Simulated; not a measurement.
Charge is removed step by step from the 7s1/2 level of neutral oganesson, starting from [Rn] 5f14 6d10 7s2 7p6. All-electron calculation, Dirac Kohn-Sham, PBE, spin-unpolarised, spherical densities, point nucleus. Program: a radial shooting solver on a logarithmic mesh with Libxc functionals.

[
 {"removed (e)": "0", "E - E(0) (eV)": "0.000", "eigenvalue (eV)": "-27.786", "E minus straight line (eV)": "0.000"},
 {"removed (e)": "0.1", "E - E(0) (eV)": "2.825", "eigenvalue (eV)": "-28.710", "E minus straight line (eV)": "-0.435"},
 {"removed (e)": "0.2", "E - E(0) (eV)": "5.742", "eigenvalue (eV)": "-29.649", "E minus straight line (eV)": "-0.776"},
 {"removed (e)": "0.3", "E - E(0) (eV)": "8.755", "eigenvalue (eV)": "-30.601", "E minus straight line (eV)": "-1.023"},
 {"removed (e)": "0.4", "E - E(0) (eV)": "11.863", "eigenvalue (eV)": "-31.567", "E minus straight line (eV)": "-1.174"},
 {"removed (e)": "0.5", "E - E(0) (eV)": "15.069", "eigenvalue (eV)": "-32.545", "E minus straight line (eV)": "-1.228"},
 {"removed (e)": "0.6", "E - E(0) (eV)": "18.373", "eigenvalue (eV)": "-33.535", "E minus straight line (eV)": "-1.184"},
 {"removed (e)": "0.7", "E - E(0) (eV)": "21.776", "eigenvalue (eV)": "-34.536", "E minus straight line (eV)": "-1.040"},
 {"removed (e)": "0.8", "E - E(0) (eV)": "25.280", "eigenvalue (eV)": "-35.547", "E minus straight line (eV)": "-0.795"},
 {"removed (e)": "0.9", "E - E(0) (eV)": "28.886", "eigenvalue (eV)": "-36.568", "E minus straight line (eV)": "-0.449"},
 {"removed (e)": "1", "E - E(0) (eV)": "32.594", "eigenvalue (eV)": "-37.599", "E minus straight line (eV)": "0.000"}
]

Removing the whole electron costs 32.594 eV by Delta-SCF, against 27.786 eV from minus the eigenvalue at the starting occupation. Slater's transition state (half an electron removed) gives 32.545 eV. Integrating minus the eigenvalue over the occupation (Janak's theorem) gives 32.594 eV. The mean slope of the eigenvalue, de/dn, is 9.81 eV per electron.

Run times: 11 timed runs behind this took 0.3 to 0.32 s of wall time each (median 0.31 s), on one thread of Arm Neoverse N1. The hosts were shared with other jobs, which can slow a run.
